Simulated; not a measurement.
Polarisabilities and homonuclear dispersion coefficients (atomic units). All-electron calculation, scalar-relativistic Kohn-Sham, PBE, spin-polarised, spherical densities, finite nucleus; open shells are filled with parallel spins first (spin-orbit coupling, left out, can overturn this in heavy ions); Fermi nuclear charge, rms radius of each element as measured or else 0.836 A^(1/3) + 0.57 fm. Program: a radial shooting solver on a logarithmic mesh with Libxc functionals. Response by self-consistent Sternheimer equations with the Hartree and adiabatic LDA kernel, the relativistic mass of each level held fixed and spin-orbit coupling left out. For heavy and open-shell atoms this level of theory can miss by tens of per cent. "Uncoupled" leaves out the induced potential. Quadrupole and octupole values are given only where no p, d or f shell is open.

species,configuration,alpha1 (bohr^3),"alpha1, uncoupled",alpha2 (bohr^5),alpha3 (bohr^7),C6,C8,recommended alpha1
Pr,[Xe] 4f3 6s2,211.6,280.2,-,-,3624,-,216 +/- 20
Hs+,[Rn] 5f14 6d5 7s2,28.38,55.53,-,-,304.9,-,-
Ta,[Xe] 4f14 5d3 6s2,80.10,165.4,-,-,1010,-,74 +/- 20
Yb+,[Xe] 4f14 6s1,57.60,88.42,815.3,9018,441.8,28170,-
Ba,[Xe] 6s2,252.7,477.1,8913,235000,4815,762300,272 +/- 10
Cl,[Ne] 3s2 3p5,15.83,23.66,-,-,100.2,-,14.6 +/- 0.1
Tc+,[Kr] 4d5 5s1,33.66,53.52,-,-,247.8,-,-

Recommended values: Schwerdtfeger and Nagle, table of static dipole polarisabilities (2023 update), measured or computed.

Cost: 7 timed runs behind this took 0.62 to 2.7 s of wall time each (median 1.9 s), on one thread (processor not recorded).
